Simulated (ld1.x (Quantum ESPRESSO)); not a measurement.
# astatine TM: all-electron and pseudo phase curves

At, norm-conserving Troullier–Martins (Kleinman–Bylander form), made with ld1.x (Quantum ESPRESSO) 7.5 (PBE, scalar-relativistic). Core [Xe] 4f14, reference 5d10 6s2 6p3 (charge +2). Waves: 6p (bound): rc 2.20 bohr; 5d (bound): rc 1.65 bohr; 6s (bound): rc 1.65 bohr. Local part: the s channel. Core correction: Bessel-smoothed model core, default radius (core density twice the valence density).

The phase is arctan(r·u′/u) with u = r·R(r), unwrapped; energies in Ry, scanned from -6 to 5 Ry. A pole is an energy at which the radial function vanishes at the test radius. The pseudo phase is shifted by a multiple of π to meet the all-electron one at the reference energy, and phase errors are pseudo minus all-electron; the curves can meet again beyond the range given. Levels narrower than the energy grid can be missing from the lists of poles.

Task: For each channel, where are the poles, and over which energies does the pseudopotential scatter like the atom?

Result:

| channel | radius (bohr) | reference energy (Ry) | poles, all-electron | poles, pseudo | unbroken range about the reference energy with phases within 0.05 rad | phase error 1 Ry above the reference energy (rad) |
| --- | --- | --- | --- | --- | --- | --- |
| s | 2.40 | -2.74 | -1.47 | -1.49 | below 1.1 | -0.002 |
| p | 2.40 | -1.70 | 0.65 | 0.53 | below 2.5 | -0.004 |
| d | 2.40 | -4.31 | -4.20, 3.88 | -4.20, 5.00 | below -1.0 | +0.003 |

Phases in the s channel:

```tsv
E (Ry)	all-electron	pseudo
-6.00	1.318	1.317
-5.48	1.286	1.285
-4.96	1.238	1.236
-4.44	1.155	1.153
-3.92	0.975	0.971
-3.40	0.375	0.370
-2.88	-0.909	-0.909
-2.36	-1.356	-1.356
-1.84	-1.509	-1.511
-1.32	-1.590	-1.593
-0.80	-1.645	-1.651
-0.28	-1.692	-1.701
0.24	-1.737	-1.754
0.76	-1.789	-1.819
1.28	-1.856	-1.916
1.80	-1.956	-2.099
2.32	-2.135	-2.566
2.84	-2.529	-3.609
3.36	-3.347	-4.216
3.88	-4.014	-4.437
4.40	-4.300	-4.544
4.92	-4.438	-4.609
```

Timing: the calculation behind this needed 1.8 s of wall time on one thread (processor not recorded).
